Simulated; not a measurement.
Results of a calculation; reference values are marked as such.
Task: These are the eigenvalues of the occupied orbitals of an atom or ion with whole-number occupations (eV). Level of theory: scalar-relativistic Kohn-Sham, PBE, spin-unpolarised, spherical densities, point nucleus (a radial shooting solver on a logarithmic mesh with Libxc functionals).

| orbital | eigenvalue |
|---|---|
| 1s | -97184.65 |
| 2s | -20642.73 |
| 2p | -18174.55 |
| 3s | -7581.778 |
| 3p | -6869.403 |
| 3d | -6230.152 |

Which element is it, and in what charge state? The configuration may be excited.

Result: Z = 84, polonium, charge +59: Po59+ in [Ar] 3d7. The list shows which subshells hold electrons but not how many an open one holds; the 1s level, -3571.5 hartree, gives Z - s = 84.5 by -(Z - s)^2/2, which with screening and relativity narrows Z to a few neighbours, and the depths of the outer levels then fix element, charge and occupations together.

Time and hardware: the calculation behind this took 0.07 s of wall time on one thread (processor not recorded).
